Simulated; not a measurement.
`C=NB[SiH3]` + `O[SiH](O)Br` → `O[SiH](Br)O[SiH3]` + `BN=C`  (cleavage of the Si–B bond)

Program: an electronic-structure code. Geometries: PBE0-D4/def2-TZVP. ΔE: electronic, gas phase. CBS: MP2 limit from def2 TZ/QZ plus the TZ coupled-cluster correction, frozen cores. Functionals use def2-TZVPP. For Br outer-core shells are correlated without core-valence functions, which leaves a few kJ/mol of doubt a bond. Scalar relativity is left out up to krypton. One conformer a species, not always the lowest.

```tsv
level	ΔE (kcal/mol)
B97M-V	-24.5
ωB97X-V	-26.1
revPBE	-19.2
PBE0	-21.9
LC-ωPBE	-24.3
RPA@PBE/def2-TZVPP	-26.4
HF/def2-TZVPP	-33.0
MP2/def2-QZVPP	-28.0
```

**Question.** What does CCSD(T)/CBS give? (Estimate.)

**Answer.** Computed: -26.4 kcal/mol. The listed levels differ from it by 1.9, 0.3, 7.2, 4.5, 2.1, 0.0, -6.6, -1.6 kcal/mol.

Largest T1 diagnostic among the species: 0.017.

From PBE to PBE0 (25 % exact exchange), in def2-TZVPP and without D4, ΔE moves by −2.4 kcal/mol. Leaving LDA and LC-ωPBE aside and taking each functional with its dispersion term where it has one, the values, not all of them listed here, spread over 9.8 kcal/mol, from BHLYP-D4 to PBE-D4. At CCSD(T), def2-SVP lies +2.1 kcal/mol from the extrapolated value and def2-TZVPP +0.3 kcal/mol.

CCSD(T)/CBS has its own doubt, a few kJ/mol and more with outer-core shells, so smaller differences from it don't rank the levels.

Wall times of runs on species here (7 to 10 atoms): PBE-D4/def2-TZVPP single point (4 runs), 1.2 to 5 s each; PBE0-D4/def2-TZVP vibrational analysis (4 runs), 40 s to 3.7 min each. They ran on 2 to 4 threads of various AMD EPYC, Arm Neoverse and Intel Xeon processors (where recorded). Some hosts were shared with other jobs. The program was a development build.
